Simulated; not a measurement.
Reactions of C₃H₇FGe, SMILES `C[C]([GeH3])=CF`.

Isolated molecules relaxed with PBE0-D4/def2-TZVP; ΔE leaves out vibrations. CCSD(T)/CBS is the MP2 limit (def2-TZVPP, def2-QZVPP) plus CCSD(T) − MP2 in def2-TZVPP, frozen cores. This one scheme is used for every species. Double bonds are as drawn, so ΔE can hold a change between cis and trans. Functionals use def2-TZVPP. For Ge outer-core shells are correlated without core-valence functions, which leaves a few kJ/mol of doubt a bond. Scalar relativity is left out up to krypton. One conformer a species, not always the lowest.

```tsv
reaction	CCSD(T)/CBS(def2) (kJ/mol)
`C/[C]([GeH3])=C\F` + `OB(O)O` → `OB(O)[O][GeH3]` + `C/C=C\F`	-34
`C/[C]([GeH3])=C\F` + `N[SiH2]N` → `CN[SiH2]N` + `F/C=[CH]/[GeH3]`	?
`C/[C]([GeH3])=C\F` + `CO[SiH2]S` → `CO[SiH2][S][GeH3]` + `C/C=C\F`	-61
`C/[C]([GeH3])=C\F` + H–F → `C/C(F)=C\F` + GeH₄	83
`C/[C]([GeH3])=C\F` + `N[SiH](F)Cl` → `F[SiH](Cl)[NH][GeH3]` + `C/C=C\F`	-18
`C/[C]([GeH3])=C\F` + `[BH2][AlH][OH]` → `[BH2][AlH][O]C` + `F/C=[CH]/[GeH3]`	73
`C/[C]([GeH3])=C\F` + `O[SiH](O)F` → `O[SiH](F)[O][GeH3]` + `C/C=C\F`	?
`C/[C]([GeH3])=C\F` + `[NH2][GeH2][F]` → `[F][GeH2][NH][GeH3]` + `C/C=C\F`	-16
```

(1) Fill in the missing values. (Estimate.)

Largest T1 diagnostic: 0.012, for `[BH2][AlH][O]C`.

Answers

(1) Computed: `C/[C]([GeH3])=C\F` + `N[SiH2]N` → `CN[SiH2]N` + `F/C=[CH]/[GeH3]`: +51.1 kJ/mol; `C/[C]([GeH3])=C\F` + `O[SiH](O)F` → `O[SiH](F)[O][GeH3]` + `C/C=C\F`: -45.3 kJ/mol.

Wall-clock times of runs on species here: PBE0-D4/def2-TZVP vibrational analysis (14 runs), 1.2 s to 2.3 min each. They ran on 2 to 4 threads of various AMD EPYC, Arm Neoverse and Intel Xeon processors (where recorded), plus one NVIDIA H100 GPU for 2 of the runs. Some shared hosts and GPUs; development build.
